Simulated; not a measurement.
The gradient vanishes at this geometry of H2Li2.

```xyz
4

Li     0.0000     0.0000    -2.4751
H      0.0000     0.0000    -0.8893
Li     0.0000     0.0000     0.8606
H      0.0000     0.0000     2.5038
```
Charge 0, spin multiplicity 1.

Task: Is this stationary point a minimum or a saddle point for PBE/def2-TZVP, restricted as run? Give the evidence from the Hessian.

Result: Saddle of order 2, 46i, 46i cm⁻¹. Harmonic wavenumbers (cm⁻¹): 46i, 46i, 370, 430, 430, 1281, 1658. The lowest imaginary mode moves mainly H4, H2. Stepping along it and relaxing lowers the energy by 22.8 kcal/mol: the atoms rearrange to a network that is planar, 4 bonds (2 H with 2 neighbours, 2 Li with 2 neighbours), and the point group is then D2h (minimum).
